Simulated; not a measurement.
Reading a saddle point

A first-order saddle point of C2H8GaN, singlet, PBE0-D4/def2-TZVP, with one imaginary mode of 1425i cm⁻¹:

| atom | x (Å) | y (Å) | z (Å) |
| --- | --- | --- | --- |
| Ga1 | 0.6169 | -0.2581 | 1.1332 |
| C2 | 1.0522 | 1.6275 | -0.0317 |
| N3 | -0.4983 | -0.5586 | -0.1867 |
| C4 | -1.4367 | -1.5702 | -0.5755 |
| H5 | 0.1796 | 0.6918 | -0.3972 |
| H6 | 1.4748 | -0.3169 | 2.4211 |
| H7 | 2.1304 | 1.4629 | -0.1122 |
| H8 | 0.8432 | 2.3153 | 0.7928 |
| H9 | 0.7670 | 2.1649 | -0.9436 |
| H10 | -1.1855 | -1.9806 | -1.5631 |
| H11 | -2.4519 | -1.1579 | -0.6540 |
| H12 | -1.4918 | -2.4201 | 0.1168 |

Program: an electronic-structure code. Basis: def2-TZVPP and def2-QZVPP. Cores are frozen in the correlated methods. Filled d shells of the heavier atoms are correlated. The def2 sets are not built for correlating such inner shells, so the correlated values are less sure here. Extrapolation: Hartree–Fock as exp(−7.88 √X), correlation as X^−2.97.

Question: Which contacts change along the imaginary mode, and what lies on either side? (A judgement: the text doesn't fix the answer.)

Answer: The calculation gives: The step is C₂H₈GaN ([CH3][NH][GaH][CH3]) → CH₄GaN ([CH3][N][GaH]) + CH₄, with the molecules in contact on both sides. Shortening one way: C2–H5; lengthening the same way: Ga1–C2, N3–H5.
```csv
pair,one side (Å),saddle (Å),other side (Å)
C2–H5,3.35,1.33,1.09
Ga1–C2,1.96,2.26,3.65
N3–H5,1.01,1.44,2.92
```

Question: Which side is lower, and how far does the saddle lie above each? (To be estimated.)

Answer: The calculation gives: The side with Ga1–C2, N3–H5 short is lower by 2.189 eV; the saddle lies 3.336 eV above it and 1.147 eV above the other (CCSD(T) at an estimated basis limit (MP2 extrapolated from triple and quadruple zeta, plus CCSD(T) − MP2 in triple zeta); electronic energies).

No T1 diagnostic of these runs exceeds 0.022. The restricted Hartree–Fock reference is unstable towards an unrestricted one at one or more of these structures. The end structure is not quite a true minimum (one mode of 72i cm⁻¹).

Labels in which every atom is bracketed show which atoms are joined, not bond orders.

For scale, one of the runs: CCSD(T)/def2-TZVPP, 253 basis functions, launched by `dft run in.yaml --threads 8 --pin off --events-out ev --progress --plain --max-ram 19148MiB`. The run took 29 s on 8 CPU threads of an AMD EPYC 9R45 (shared host), with 5.7 GiB of host memory at its peak.
